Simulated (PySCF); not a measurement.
**Computed structure and properties of Ra(HCOO)2**

System: Ra(HCOO)2 (singlet); start: template (D2d). Method: PySCF 2.14.0, RKS TPSS, Ra CRENBL with ECP78, O def2-SVP, C def2-SVP, H def2-SVP; non-relativistic Hamiltonian with scalar-relativistic core potentials where named; density fitting; no spin-orbit coupling.

Input of the relaxation:

```python
mol = gto.M(atom='''
Ra     0.00000     0.00000     0.00000
O      0.77780     0.77780     2.60750
O     -0.77780    -0.77780     2.60750
C      0.00000     0.00000     3.22750
H      0.00000     0.00000     4.32750
O      0.77780    -0.77780    -2.60750
O     -0.77780     0.77780    -2.60750
C     -0.00000    -0.00000    -3.22750
H     -0.00000    -0.00000    -4.32750''',
    basis={'Ra': 'CRENBL', 'O': 'def2-SVP', 'C': 'def2-SVP', 'H': 'def2-SVP'},
    ecp={'Ra': 'CRENBL'},
    charge=0, spin=0)
mf = dft.RKS(mol, xc='TPSS')
mf.grids.atom_grid = (50, 194)
mf = mf.density_fit()  # fitting sets: Ra AutoAux, O def2-universal-JKFIT, C def2-universal-JKFIT, H def2-universal-JKFIT
mf.conv_tol = 1e-08; mf.max_cycle = 55
mf.kernel(dm0)  # dm0: converged density of the start geometry
# quasi-Newton relaxation in Cartesian coordinates to a largest gradient under 0.00045 Eh/bohr, steps kept in the point group
```

Run from Python with OMP_NUM_THREADS=4; the lines above give its settings. Where DIIS fails, smearing, a level shift and second-order steps follow.
It took 30 s on 4 threads of Arm Neoverse V1, on a shared host, from the converged density of the start.

Course of the relaxation:

```
step  energy above end (eV)  largest force component within the symmetry (eV/Å)
   0                 0.2532                                               1.236
   1                 0.1193                                               0.841
   2                 0.0571                                               0.252
   3                 0.0113                                               0.447
   4                 0.0008                                               0.211
   5                 0.0000                                               0.029
   6                 0.0000                                               0.001
```

Relaxed geometry (D2d):

```xyz
9

Ra    0.0000    0.0000    0.0000
O     0.7980    0.7980    2.4640
O    -0.7980   -0.7980    2.4640
C     0.0000    0.0000    3.0533
H     0.0000    0.0000    4.1732
O     0.7980   -0.7980   -2.4640
O    -0.7980    0.7980   -2.4640
C     0.0000    0.0000   -3.0533
H     0.0000    0.0000   -4.1732
```

```json
{"contact": "Ra1–O2 (HCOO)", "Å": "2.710"}
{"contact": "Ra1–O6 (HCOO)", "Å": "2.710"}
```

On the finer grid (75, 302):

```
HOMO                                                          : -5.71 eV
LUMO                                                          : -1.77 eV
Dipole about the centre of mass                               : 0.00 D
Set of Mulliken populations of Ra1 outside the core potential : s 2.16, p 6.17, d 0.49
D3(BJ) dispersion energy (not in the energies)                : -0.199 eV
```

| atom | Mulliken (e) | Löwdin (e) | spin (e) |
| --- | --- | --- | --- |
| Ra1 | 1.19 | 1.00 | 0.00 |
| O2 | -0.43 | -0.30 | 0.00 |
| O3 | -0.43 | -0.30 | 0.00 |
| C4 | 0.26 | 0.09 | 0.00 |
| H5 | 0.01 | 0.00 | 0.00 |
| O6 | -0.43 | -0.30 | 0.00 |
| O7 | -0.43 | -0.30 | 0.00 |
| C8 | 0.26 | 0.09 | 0.00 |
| H9 | 0.01 | 0.00 | 0.00 |

No frequency check is given for this geometry.

Taking off one HCOO (charge -1, singlet; the rest: singlet) in vacuum, both parts rigid, costs 7.27 eV; the small basis without counterpoise inflates it. Most of it is the attraction of opposite charges; other ways to part are cheaper, and one spin state was tried for the rest.

Rigid scan of HCOO along the line from its metal:

```
distance to the donors' midpoint (Å)  energy (eV)
                                2.16        0.522
                                2.26        0.204
                                2.36        0.044
                                2.46        0.000
                                2.56        0.037
                                2.66        0.132
                                2.86        0.419
                                3.16        0.945
                                3.56        1.637
                                4.06        2.361
```

One start shape was tried, so this needn't be the lowest isomer.
